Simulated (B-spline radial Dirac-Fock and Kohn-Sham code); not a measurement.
**Magnetic form factor of the 4f shell of Cm⁴⁰⁺**

System: the Cm⁴⁰⁺ ion, [Kr] 4d10 4f10.

Method: Dirac-Fock orbitals of the configuration average with a finite nucleus. Computed with a B-spline atomic structure program. ⟨j_K⟩ is the integral of the 4f radial density with the spherical Bessel function j_K(4πsr), s = sin θ/λ.

Hund's rules give S = 2, L = 6, J = 8 for 4f10, so g = 1.250, and the dipole approximation is F = ⟨j0⟩ + C₂⟨j2⟩ with C₂ = (2 − g)/g = 0.600.

| s (Å⁻¹) | ⟨j0⟩ | ⟨j2⟩ | ⟨j4⟩ | ⟨j6⟩ | F (dipole) |
| --- | --- | --- | --- | --- | --- |
| 0 | 1.0000 | 0.0000 | 0.0000 | 0.0000 | 1.0000 |
| 0.05 | 0.9981 | 0.0008 | 0.0000 | 0.0000 | 0.9985 |
| 0.1 | 0.9924 | 0.0030 | 0.0000 | 0.0000 | 0.9942 |
| 0.15 | 0.9830 | 0.0068 | 0.0000 | 0.0000 | 0.9870 |
| 0.2 | 0.9699 | 0.0120 | 0.0001 | 0.0000 | 0.9771 |
| 0.25 | 0.9533 | 0.0185 | 0.0001 | 0.0000 | 0.9644 |
| 0.3 | 0.9335 | 0.0262 | 0.0003 | 0.0000 | 0.9492 |
| 0.35 | 0.9105 | 0.0351 | 0.0005 | 0.0000 | 0.9316 |
| 0.4 | 0.8847 | 0.0449 | 0.0009 | 0.0000 | 0.9117 |
| 0.45 | 0.8564 | 0.0556 | 0.0013 | 0.0000 | 0.8897 |
| 0.5 | 0.8257 | 0.0670 | 0.0020 | 0.0000 | 0.8659 |
| 0.6 | 0.7586 | 0.0911 | 0.0039 | 0.0001 | 0.8132 |
| 0.7 | 0.6859 | 0.1160 | 0.0068 | 0.0003 | 0.7555 |
| 0.8 | 0.6102 | 0.1404 | 0.0108 | 0.0005 | 0.6945 |
| 0.9 | 0.5338 | 0.1632 | 0.0160 | 0.0010 | 0.6317 |
| 1 | 0.4588 | 0.1834 | 0.0223 | 0.0017 | 0.5688 |
| 1.1 | 0.3870 | 0.2003 | 0.0297 | 0.0027 | 0.5072 |
| 1.2 | 0.3197 | 0.2135 | 0.0379 | 0.0041 | 0.4478 |
| 1.4 | 0.2027 | 0.2279 | 0.0560 | 0.0083 | 0.3395 |
| 1.6 | 0.1118 | 0.2272 | 0.0743 | 0.0143 | 0.2481 |

Radial moments of the shell: ⟨r²⟩ = 0.1036, ⟨r⁴⟩ = 0.01742, ⟨r⁶⟩ = 0.004342 in powers of bohr.
